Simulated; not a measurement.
Reaction (substitution at a C–O bond): `O=COC(F)(F)F` + `OCF` → `O=COCF` + `OC(F)(F)F`

Isolated molecules relaxed with PBE0-D4/def2-TZVP; ΔE leaves out vibrations. CCSD(T)/CBS is the MP2 limit (def2-TZVPP, def2-QZVPP) plus CCSD(T) − MP2 in def2-TZVPP, frozen cores. This one scheme is used for every species. Functionals use def2-TZVPP. B3LYP here is the variant with VWN-RPA as its local correlation; programs differ in this. One conformer a species, not always the lowest.

| level | ΔE (kcal/mol) | difference from CCSD(T)/CBS |
| --- | --- | --- |
| PBE0-D4 | -7.3 | -0.2 |
| ωB97M-V | -7.0 | 0.1 |
| PBE | -7.1 | 0.0 |
| r2SCAN | -7.1 | 0.0 |
| B3LYP | -7.3 | -0.2 |
| MP2/def2-TZVPP | -7.4 | -0.3 |
| CCSD(T)/def2-TZVPP | -7.1 | 0.0 |
| HF/def2-QZVPP | -7.6 | -0.5 |
| MP2/def2-QZVPP | -7.3 | -0.2 |
| MP2/CBS(def2) | -7.3 | -0.2 |
| CCSD(T)/CBS | -7.1 | 0 |

Largest T1 diagnostic among the species: 0.015.

CCSD(T)/CBS has its own doubt, a few kJ/mol and more with outer-core shells, so smaller differences from it don't rank the levels.

Wall times of runs on species here (6 to 8 atoms): PBE0-D4/def2-TZVPP single point (4 runs), 0.9 to 2.2 s each; PBE0-D4/def2-TZVP vibrational analysis (3 runs), 24 to 60 s each. They ran on 2 to 4 threads of AMD EPYC 7R13 or AMD EPYC 9R45 (where recorded). Some hosts were shared with other jobs. The program was a development build.
